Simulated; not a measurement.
Ligand exchange: Cu(CH3)(NH3) + Cd(NH2)2 → Cu(NH2)(NH3) + Cd(CH3)(NH2)

Species: Cu(CH3)(NH3), singlet; Cd(NH2)2, singlet; Cu(NH2)(NH3), singlet; Cd(CH3)(NH2), singlet. The partners trade CH3 for NH2: Cu–CH3 and Cd–NH2 bonds give way to Cu–NH2 and Cd–CH3.

Shapes, held fixed at every level: PBE0-D4/def2-TZVP. Flexible molecules stand in one conformer, not always the lowest. Programs: an electronic-structure code. Electronic energies: no zero-point or thermal term.

Q: Estimate ΔE of this reaction.

A: wB97X-V/def2-TZVPP gives ΔE = -18.4 kJ/mol; the levels span -18.5 to -16.3. The median of the levels is -17.2. No measured value is set beside it here. For atoms past krypton def2 sets carry core potentials with scalar relativity. Relativity is left out for Cu. Core time is wall time times threads, on shared x86 and Arm servers, and rough.

| level | kind | ΔE (kJ/mol) | core time (sum over the molecules) |
| --- | --- | --- | --- |
| r2SCAN-D4/def2-TZVPP | meta-GGA | -17.2 | 44 s |
| B3LYP-D4/def2-TZVPP | global hybrid | -16.3 | 39 s |
| BHLYP-D4/def2-TZVPP | global hybrid | -18.1 | 28 s |
| PBE0-D4/def2-TZVPP | global hybrid | -17.1 | 26 s |
| r2SCAN0-D4/def2-TZVPP | global hybrid | -18.5 | 44 s |
| wB97M-V/def2-TZVPP | range-separated hybrid | -17.2 | 1.7 min |
| wB97X-V/def2-TZVPP | range-separated hybrid | -18.4 | 73 s |

Cost: 30 timed runs behind this (inputs of 7 to 9 atoms) took 1.1 to 63 s of wall time each (median 2.9 s), on 4 threads of Arm Neoverse V2 (where recorded). For example: PBE0-D4/def2-TZVPP single point (4 runs, 7 to 9 atoms), 1.1 to 1.9 s each; PBE0-D4/def2-TZVP vibrational analysis (2 runs, 7 to 8 atoms), 40 to 63 s each. Each time covers all that its run computed. Some hosts were shared with other jobs. The program was a development build.
